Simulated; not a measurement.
**Two structures, one formula**

The two ends of one reaction step of C2H6BFO, singlet (PBE0-D4/def2-TZVP).

A:

```xyz
11
angstrom
B -0.4058 -0.3522 -0.0450
F -1.4281 0.0772 -0.8023
O 0.6620 0.4497 0.1341
C 0.7673 1.7387 -0.4406
H -0.1203 2.0030 -1.0176
C -0.4779 -1.7671 0.6094
H 1.6422 1.7613 -1.0930
H 0.9085 2.4669 0.3600
H -1.3560 -1.8415 1.2582
H 0.4102 -2.0000 1.1962
H -0.6020 -2.5360 -0.1592
```

B:

```tsv
atom	x (Å)	y (Å)	z (Å)
B1	0.5602	-0.2948	0.0166
F2	-2.0363	1.3422	-0.1459
O3	1.8275	-0.0087	-0.2517
C4	0.8890	1.1230	-0.4851
H5	-1.1268	1.1288	-0.2047
C6	-0.3205	-1.4542	0.5118
H7	0.8297	1.4025	-1.5338
H8	1.0694	1.9566	0.1885
H9	-1.0886	-1.6853	-0.2321
H10	-0.8610	-1.1550	1.4146
H11	0.2575	-2.3550	0.7219
```

Computed with an electronic-structure code (basis: def2-TZVPP); correlated methods freeze the cores. B3LYP uses VWN-RPA correlation.

**Question.** Which structure is lower at CCSD(T), and by how much? (To be estimated.)

**Answer.** The calculation gives: A, by 2.961 eV (electronic energy, against the other). By their contacts, A is C₂H₆BFO ([CH3][O][B]([CH3])[F]) and B is a complex of C₂H₅BO ([CH3][B]1[CH2][O]1) + HF.

All methods give the same order:

| method | E(B) − E(A) (eV) |
| --- | --- |
| SPW92 | 2.905 |
| PBE-D4 | 2.722 |
| BLYP-D4 | 2.838 |
| r2SCAN-D4 | 2.930 |
| B97M-V | 2.976 |
| PBE0-D4 | 2.897 |
| B3LYP-D4 | 2.984 |
| r2SCAN0-D4 | 3.035 |
| BHLYP-D4 | 3.213 |
| CAM-B3LYP-D4 | 3.082 |
| wB97X-V | 2.979 |
| wB97M-V | 2.955 |
| B2PLYP | 2.984 |
| PBE-QIDH | 2.999 |
| RPA on PBE | 2.909 |
| HF | 3.424 |
| MP2 | 2.905 |
| CCSD | 3.036 |
| CCSD(T) | 2.961 |

T1 diagnostic: at most 0.013.

Labels in which every atom is bracketed show which atoms are joined, not bond orders.

For scale, one of the runs: CCSD(T)/def2-TZVPP, 239 basis functions, launched by `dft run in.yaml --threads 4 --pin off --events-out ev --progress --plain --max-ram 9574MiB`. The run took 2.1 min on 4 CPU threads of an Arm Neoverse V1 (shared host), with 4.9 GiB of host memory at its peak.
